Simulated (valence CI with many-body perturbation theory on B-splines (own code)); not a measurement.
Forbidden lines of Mt CIV

Level of theory: configuration interaction combined with many-body perturbation theory (CI+MBPT): four valence electrons over a frozen Dirac-Fock core [He], radial functions for each j: 11 s, 11 p, 9 d, 7 f, 5 g, 2 h, 1 i, with the one-electron correlation potential Σ1 (screened to all orders), the two-electron term Σ2, the three-electron term Σ3, Breit, model QED; selected single and double excitations, second order for the rest (own B-spline code, finite nucleus).

No measured spectrum was set against this ion. As an estimate, large intervals hold to a few tenths of a per cent, small ones and those within an open d or f shell to about a per cent. Among the levels kept, up to 280 cm⁻¹ of a level comes from second order outside the variational space, and about a tenth of that is noise between levels of different J, which matters for small intervals.

Lines 1 to 27 of 27 in falling wavelength, among levels below 299610 × 10³ cm⁻¹, chosen from the decays that carry over 1 % of a level's rate. Wavelengths and rates use the calculated energies. Electric multipoles are in the length gauge, E1 and E2 with the static RPA response of the core. Weak lines are less certain than strong ones. Lines between different terms over intervals too small for the method are left out, as are lines whose strength nearly cancels. The highest levels of a list are the least certain.

Levels are named by their leading jj configuration (3d3/2^4 stands for four electrons in 3d with j = 3/2), which in mixed levels can hold well under half, so a name can repeat and another be missing. Letters in brackets count levels of one name in rising energy.

| λ vac (nm) | Upper | Lower | Type | A (s⁻¹) | Branch % |
| --- | --- | --- | --- | --- | --- |
| 0.1290 | (2s 2p1/2 2p3/2^2) J=2 [a] | (2s 2p1/2^2 2p3/2) J=2 | M1 | 5.35e+12 | 2.4 |
| 0.1287 | (2s^2 2p1/2 2p3/2) J=1 | (2s^2 2p1/2^2) J=0 | M1 | 4.63e+12 | 100.0 |
| 0.1286 | (2s^2 2p1/2 2p3/2) J=2 | (2s^2 2p1/2^2) J=0 | E2 | 1.47e+11 | 100.0 |
| 0.1272 | (2s^2 2p3/2^2) J=2 | (2s^2 2p1/2 2p3/2) J=2 | M1 | 3.56e+12 | 23.2 |
| 0.1272 | (2s^2 2p3/2^2) J=2 | (2s^2 2p1/2 2p3/2) J=2 | E2 | 2.69e+11 | 1.8 |
| 0.1271 | (2s^2 2p3/2^2) J=2 | (2s^2 2p1/2 2p3/2) J=1 | M1 | 3.53e+12 | 23.0 |
| 0.1257 | (2s^2 2p3/2^2) J=0 | (2s^2 2p1/2 2p3/2) J=2 | E2 | 4.04e+11 | 2.6 |
| 0.1256 | (2s^2 2p3/2^2) J=0 | (2s^2 2p1/2 2p3/2) J=1 | M1 | 7.27e+12 | 46.0 |
| 0.1217 | (2s 2p1/2^2 2p3/2) J=2 | (2s^2 2p1/2^2) J=0 | M2 | 3.76e+10 | 36.2 |
| 0.06708 | (2s 2p1/2^2 3p1/2) J=0 | (2s 2p1/2^2 2p3/2) J=1 | M1 | 3.87e+12 | 10.2 |
| 0.06655 | (2s^2 2p1/2 3p1/2) J=1 | (2s^2 2p1/2 2p3/2) J=2 | E2 | 1.27e+13 | 40.8 |
| 0.06655 | (2s^2 2p1/2 3p1/2) J=1 | (2s^2 2p1/2 2p3/2) J=2 | M1 | 3.29e+12 | 10.5 |
| 0.06651 | (2s^2 2p1/2 3p1/2) J=1 | (2s^2 2p1/2 2p3/2) J=1 | E2 | 1.28e+13 | 40.8 |
| 0.06651 | (2s^2 2p1/2 3p1/2) J=1 | (2s^2 2p1/2 2p3/2) J=1 | M1 | 6.63e+11 | 2.1 |
| 0.06651 | (2s 2p1/2^2 3p1/2) J=0 | (2s 2p1/2^2 2p3/2) J=2 | E2 | 2.55e+13 | 67.4 |
| 0.06614 | (2s^2 2p1/2 3p1/2) J=0 | (2s^2 2p1/2 2p3/2) J=2 | E2 | 2.55e+13 | 39.3 |
| 0.06611 | (2s^2 2p1/2 3p1/2) J=0 | (2s^2 2p1/2 2p3/2) J=1 | M1 | 3.82e+12 | 5.9 |
| 0.05807 | (2s 2p1/2^2 3p3/2) J=2 | (2s 2p1/2^2 2p3/2) J=1 | E2 | 4.48e+12 | 2.6 |
| 0.05765 | (2s 2p1/2^2 3p3/2) J=2 | (2s 2p1/2^2 2p3/2) J=2 | E2 | 1.09e+13 | 6.2 |
| 0.05760 | (2s^2 2p1/2 3p3/2) J=2 | (2s^2 2p1/2 2p3/2) J=2 | E2 | 1.09e+13 | 7.7 |
| 0.05759 | (2s^2 2p1/2 3p3/2) J=1 | (2s^2 2p1/2 2p3/2) J=2 | E2 | 7.81e+12 | 6.0 |
| 0.05757 | (2s^2 2p1/2 3p3/2) J=2 | (2s^2 2p1/2 2p3/2) J=1 | E2 | 4.71e+12 | 3.3 |
| 0.05756 | (2s^2 2p1/2 3p3/2) J=1 | (2s^2 2p1/2 2p3/2) J=1 | E2 | 7.87e+12 | 6.1 |
| 0.03978 | (2s^2 2p1/2 3p3/2) J=2 | (2s^2 2p1/2^2) J=0 | E2 | 1.58e+13 | 11.2 |
| 0.03977 | (2s^2 2p1/2 3p3/2) J=1 | (2s^2 2p1/2^2) J=0 | M1 | 3.45e+12 | 2.7 |
| 0.03898 | (2s 2p1/2^2 3d3/2) J=2 | (2s^2 2p1/2^2) J=0 | E2 | 1.28e+14 | 8.5 |
| 0.03824 | (2s 2p1/2^2 3d5/2) J=2 | (2s^2 2p1/2^2) J=0 | E2 | 2.10e+14 | 2.7 |

Run time: the run behind this needed 2.5 min of wall time on one thread of Arm Neoverse V2. The host was shared with other jobs.
